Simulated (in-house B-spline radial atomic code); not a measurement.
Whole-atom quantities along the 56-electron series, configuration [Kr] 4d10 4f10. Breit and QED terms are first order and not part of the total energy; the density at the nucleus is averaged over the nuclear charge. Computed with a B-spline radial code for spherical atoms: Dirac-Hartree-Fock, average of the configuration, finite nuclei.

For ions that NIST doesn't list, the configuration is carried over from the isoelectronic series.

```json
{"ion": "Ac33+", "Z": "89", "E/Z² (Eh)": "-3.1831", "Σ<r²> (bohr²)": "4.412", "n(0)/Z³ (bohr⁻³)": "6.0749", "Lamb diamagnetic shielding (ppm)": "12431.7", "repulsion over attraction": "0.10767", "Breit energy (eV)": "873.61", "vacuum polarisation (eV)": "-179.85", "Dirac less non-relativistic energy (Eh)": "-2030.1"}
{"ion": "Th34+", "Z": "90", "E/Z² (Eh)": "-3.2", "Σ<r²> (bohr²)": "4.2526", "n(0)/Z³ (bohr⁻³)": "6.3067", "Lamb diamagnetic shielding (ppm)": "12657.5", "repulsion over attraction": "0.10636", "Breit energy (eV)": "909.07", "vacuum polarisation (eV)": "-191.39", "Dirac less non-relativistic energy (Eh)": "-2139.81"}
{"ion": "Pa35+", "Z": "91", "E/Z² (Eh)": "-3.2169", "Σ<r²> (bohr²)": "4.1017", "n(0)/Z³ (bohr⁻³)": "6.6752", "Lamb diamagnetic shielding (ppm)": "12888", "repulsion over attraction": "0.10504", "Breit energy (eV)": "945.75", "vacuum polarisation (eV)": "-204", "Dirac less non-relativistic energy (Eh)": "-2255.33"}
{"ion": "U36+", "Z": "92", "E/Z² (Eh)": "-3.2339", "Σ<r²> (bohr²)": "3.9586", "n(0)/Z³ (bohr⁻³)": "6.906", "Lamb diamagnetic shielding (ppm)": "13121", "repulsion over attraction": "0.10375", "Breit energy (eV)": "983.47", "vacuum polarisation (eV)": "-216.98", "Dirac less non-relativistic energy (Eh)": "-2375.12"}
{"ion": "Np37+", "Z": "93", "E/Z² (Eh)": "-3.251", "Σ<r²> (bohr²)": "3.8228", "n(0)/Z³ (bohr⁻³)": "7.3408", "Lamb diamagnetic shielding (ppm)": "13359.8", "repulsion over attraction": "0.10246", "Breit energy (eV)": "1022.52", "vacuum polarisation (eV)": "-231.35", "Dirac less non-relativistic energy (Eh)": "-2501.63"}
{"ion": "Pu38+", "Z": "94", "E/Z² (Eh)": "-3.268", "Σ<r²> (bohr²)": "3.6939", "n(0)/Z³ (bohr⁻³)": "7.603", "Lamb diamagnetic shielding (ppm)": "13600.9", "repulsion over attraction": "0.10118", "Breit energy (eV)": "1062.65", "vacuum polarisation (eV)": "-246.07", "Dirac less non-relativistic energy (Eh)": "-2632.57"}
{"ion": "Am39+", "Z": "95", "E/Z² (Eh)": "-3.2852", "Σ<r²> (bohr²)": "3.5712", "n(0)/Z³ (bohr⁻³)": "7.9914", "Lamb diamagnetic shielding (ppm)": "13847.5", "repulsion over attraction": "0.099912", "Breit energy (eV)": "1104.13", "vacuum polarisation (eV)": "-262.08", "Dirac less non-relativistic energy (Eh)": "-2770.18"}
{"ion": "Cm40+", "Z": "96", "E/Z² (Eh)": "-3.3026", "Σ<r²> (bohr²)": "3.4544", "n(0)/Z³ (bohr⁻³)": "8.4945", "Lamb diamagnetic shielding (ppm)": "14099.9", "repulsion over attraction": "0.098642", "Breit energy (eV)": "1147", "vacuum polarisation (eV)": "-279.46", "Dirac less non-relativistic energy (Eh)": "-2914.68"}
{"ion": "Bk41+", "Z": "97", "E/Z² (Eh)": "-3.32", "Σ<r²> (bohr²)": "3.3431", "n(0)/Z³ (bohr⁻³)": "8.9513", "Lamb diamagnetic shielding (ppm)": "14356.4", "repulsion over attraction": "0.097387", "Breit energy (eV)": "1191.15", "vacuum polarisation (eV)": "-297.75", "Dirac less non-relativistic energy (Eh)": "-3065.18"}
{"ion": "Cf42+", "Z": "98", "E/Z² (Eh)": "-3.3375", "Σ<r²> (bohr²)": "3.237", "n(0)/Z³ (bohr⁻³)": "9.4089", "Lamb diamagnetic shielding (ppm)": "14617.8", "repulsion over attraction": "0.096141", "Breit energy (eV)": "1236.68", "vacuum polarisation (eV)": "-317.16", "Dirac less non-relativistic energy (Eh)": "-3222.27"}
{"ion": "Es43+", "Z": "99", "E/Z² (Eh)": "-3.3552", "Σ<r²> (bohr²)": "3.1357", "n(0)/Z³ (bohr⁻³)": "9.9194", "Lamb diamagnetic shielding (ppm)": "14884.8", "repulsion over attraction": "0.0949", "Breit energy (eV)": "1283.67", "vacuum polarisation (eV)": "-337.97", "Dirac less non-relativistic energy (Eh)": "-3386.62"}
{"ion": "Fm44+", "Z": "100", "E/Z² (Eh)": "-3.373", "Σ<r²> (bohr²)": "3.039", "n(0)/Z³ (bohr⁻³)": "10.43", "Lamb diamagnetic shielding (ppm)": "15157.3", "repulsion over attraction": "0.09367", "Breit energy (eV)": "1332.12", "vacuum polarisation (eV)": "-360.07", "Dirac less non-relativistic energy (Eh)": "-3558.13"}
{"ion": "Md45+", "Z": "101", "E/Z² (Eh)": "-3.391", "Σ<r²> (bohr²)": "2.9465", "n(0)/Z³ (bohr⁻³)": "11.009", "Lamb diamagnetic shielding (ppm)": "15436.2", "repulsion over attraction": "0.092443", "Breit energy (eV)": "1382.14", "vacuum polarisation (eV)": "-383.82", "Dirac less non-relativistic energy (Eh)": "-3737.61"}
{"ion": "No46+", "Z": "102", "E/Z² (Eh)": "-3.4091", "Σ<r²> (bohr²)": "2.858", "n(0)/Z³ (bohr⁻³)": "11.629", "Lamb diamagnetic shielding (ppm)": "15721.4", "repulsion over attraction": "0.091222", "Breit energy (eV)": "1433.76", "vacuum polarisation (eV)": "-409.22", "Dirac less non-relativistic energy (Eh)": "-3925.2"}
{"ion": "Lr47+", "Z": "103", "E/Z² (Eh)": "-3.4274", "Σ<r²> (bohr²)": "2.7733", "n(0)/Z³ (bohr⁻³)": "12.228", "Lamb diamagnetic shielding (ppm)": "16012.6", "repulsion over attraction": "0.090011", "Breit energy (eV)": "1486.98", "vacuum polarisation (eV)": "-436.11", "Dirac less non-relativistic energy (Eh)": "-4120.73"}
{"ion": "Rf48+", "Z": "104", "E/Z² (Eh)": "-3.4459", "Σ<r²> (bohr²)": "2.6921", "n(0)/Z³ (bohr⁻³)": "12.932", "Lamb diamagnetic shielding (ppm)": "16311.7", "repulsion over attraction": "0.088801", "Breit energy (eV)": "1541.98", "vacuum polarisation (eV)": "-465.17", "Dirac less non-relativistic energy (Eh)": "-4325.57"}
{"ion": "Db49+", "Z": "105", "E/Z² (Eh)": "-3.4647", "Σ<r²> (bohr²)": "2.6143", "n(0)/Z³ (bohr⁻³)": "13.685", "Lamb diamagnetic shielding (ppm)": "16618.3", "repulsion over attraction": "0.087595", "Breit energy (eV)": "1598.77", "vacuum polarisation (eV)": "-496.3", "Dirac less non-relativistic energy (Eh)": "-4539.66"}
{"ion": "Sg50+", "Z": "106", "E/Z² (Eh)": "-3.4837", "Σ<r²> (bohr²)": "2.5396", "n(0)/Z³ (bohr⁻³)": "14.492", "Lamb diamagnetic shielding (ppm)": "16932.8", "repulsion over attraction": "0.086394", "Breit energy (eV)": "1657.41", "vacuum polarisation (eV)": "-529.65", "Dirac less non-relativistic energy (Eh)": "-4763.44"}
{"ion": "Bh51+", "Z": "107", "E/Z² (Eh)": "-3.5029", "Σ<r²> (bohr²)": "2.468", "n(0)/Z³ (bohr⁻³)": "15.357", "Lamb diamagnetic shielding (ppm)": "17255.7", "repulsion over attraction": "0.085196", "Breit energy (eV)": "1717.99", "vacuum polarisation (eV)": "-565.43", "Dirac less non-relativistic energy (Eh)": "-4997.36"}
{"ion": "Hs52+", "Z": "108", "E/Z² (Eh)": "-3.5225", "Σ<r²> (bohr²)": "2.3991", "n(0)/Z³ (bohr⁻³)": "16.316", "Lamb diamagnetic shielding (ppm)": "17588", "repulsion over attraction": "0.083999", "Breit energy (eV)": "1780.63", "vacuum polarisation (eV)": "-603.98", "Dirac less non-relativistic energy (Eh)": "-5242.17"}
{"ion": "Mt53+", "Z": "109", "E/Z² (Eh)": "-3.5422", "Σ<r²> (bohr²)": "2.333", "n(0)/Z³ (bohr⁻³)": "17.2", "Lamb diamagnetic shielding (ppm)": "17927.6", "repulsion over attraction": "0.082815", "Breit energy (eV)": "1845.19", "vacuum polarisation (eV)": "-644.55", "Dirac less non-relativistic energy (Eh)": "-5496.81"}
{"ion": "Ds54+", "Z": "110", "E/Z² (Eh)": "-3.5622", "Σ<r²> (bohr²)": "2.2693", "n(0)/Z³ (bohr⁻³)": "18.194", "Lamb diamagnetic shielding (ppm)": "18277.6", "repulsion over attraction": "0.08163", "Breit energy (eV)": "1911.99", "vacuum polarisation (eV)": "-688.35", "Dirac less non-relativistic energy (Eh)": "-5763.42"}
{"ion": "Rg55+", "Z": "111", "E/Z² (Eh)": "-3.5827", "Σ<r²> (bohr²)": "2.2081", "n(0)/Z³ (bohr⁻³)": "19.35", "Lamb diamagnetic shielding (ppm)": "18639.5", "repulsion over attraction": "0.080441", "Breit energy (eV)": "1981.17", "vacuum polarisation (eV)": "-735.95", "Dirac less non-relativistic energy (Eh)": "-6043.03"}
{"ion": "Cn56+", "Z": "112", "E/Z² (Eh)": "-3.6034", "Σ<r²> (bohr²)": "2.1491", "n(0)/Z³ (bohr⁻³)": "20.534", "Lamb diamagnetic shielding (ppm)": "19011.8", "repulsion over attraction": "0.079258", "Breit energy (eV)": "2052.68", "vacuum polarisation (eV)": "-786.78", "Dirac less non-relativistic energy (Eh)": "-6334.93"}
{"ion": "Fl58+", "Z": "114", "E/Z² (Eh)": "-3.646", "Σ<r²> (bohr²)": "2.0376", "n(0)/Z³ (bohr⁻³)": "23.194", "Lamb diamagnetic shielding (ppm)": "19792.9", "repulsion over attraction": "0.076892", "Breit energy (eV)": "2203.36", "vacuum polarisation (eV)": "-900.42", "Dirac less non-relativistic energy (Eh)": "-6959.85"}
{"ion": "Mc59+", "Z": "115", "E/Z² (Eh)": "-3.668", "Σ<r²> (bohr²)": "1.9849", "n(0)/Z³ (bohr⁻³)": "24.739", "Lamb diamagnetic shielding (ppm)": "20204.3", "repulsion over attraction": "0.075705", "Breit energy (eV)": "2282.85", "vacuum polarisation (eV)": "-964.34", "Dirac less non-relativistic energy (Eh)": "-7294.83"}
{"ion": "Lv60+", "Z": "116", "E/Z² (Eh)": "-3.6904", "Σ<r²> (bohr²)": "1.9339", "n(0)/Z³ (bohr⁻³)": "26.324", "Lamb diamagnetic shielding (ppm)": "20628.7", "repulsion over attraction": "0.074523", "Breit energy (eV)": "2365.14", "vacuum polarisation (eV)": "-1032.68", "Dirac less non-relativistic energy (Eh)": "-7644.65"}
{"ion": "Ts61+", "Z": "117", "E/Z² (Eh)": "-3.7132", "Σ<r²> (bohr²)": "1.8848", "n(0)/Z³ (bohr⁻³)": "28.089", "Lamb diamagnetic shielding (ppm)": "21069.4", "repulsion over attraction": "0.073337", "Breit energy (eV)": "2450.56", "vacuum polarisation (eV)": "-1106.84", "Dirac less non-relativistic energy (Eh)": "-8011.49"}
{"ion": "Og62+", "Z": "118", "E/Z² (Eh)": "-3.7366", "Σ<r²> (bohr²)": "1.8374", "n(0)/Z³ (bohr⁻³)": "29.996", "Lamb diamagnetic shielding (ppm)": "21526.5", "repulsion over attraction": "0.072149", "Breit energy (eV)": "2539.21", "vacuum polarisation (eV)": "-1186.93", "Dirac less non-relativistic energy (Eh)": "-8395.69"}
```

Problem. With what power of Z does the column «Σ<r²> (bohr²)» change over this range?

Solution. A fit of the logarithm of its size against log Z from Z = 89 to 118 has slope -3.10. Unscreened non-relativistic hydrogenic orbitals would give -2.

Run times: 58 timed runs behind this took 0.05 to 2.9 s of wall time each (median 0.37 s), on one thread (processor not recorded).
